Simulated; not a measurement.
Isolated molecules relaxed with PBE0-D4/def2-TZVP; ΔE leaves out vibrations. CCSD(T)/CBS is the MP2 limit (def2-TZVPP, def2-QZVPP) plus CCSD(T) − MP2 in def2-TZVPP, frozen cores. This one scheme is used for every species. For As outer-core shells are correlated without core-valence functions, which leaves a few kJ/mol of doubt a bond. Scalar relativity is left out up to krypton. Each species was taken in one conformer, which may not be the lowest.

Reaction (substitution at a C–Si bond): `CC[Si]O` + `N[AsH2]` → `CC[AsH]N` + `O[SiH]`

```csv
species,CCSD(T)/CBS(def2) energy (Eh)
`CC[Si]O`,-443.97447
`N[AsH2]`,-2292.09958
`CC[AsH]N`,-2370.62924
`O[SiH]`,-365.43832
```

Question: Work out ΔE.

Answer: ΔE = (-2370.62924) + (-365.43832) − (-443.97447) − (-2292.09958) = 0.00649 Eh = +4.1 kcal/mol.

Largest T1 diagnostic among the species: 0.016.

Wall times of runs on species here: PBE0-D4/def2-TZVP vibrational analysis (3 runs), 6 to 71 s each. They ran on 2 to 4 threads of Arm Neoverse V2 or Intel Xeon Platinum 8375C. Shared hosts; development build.
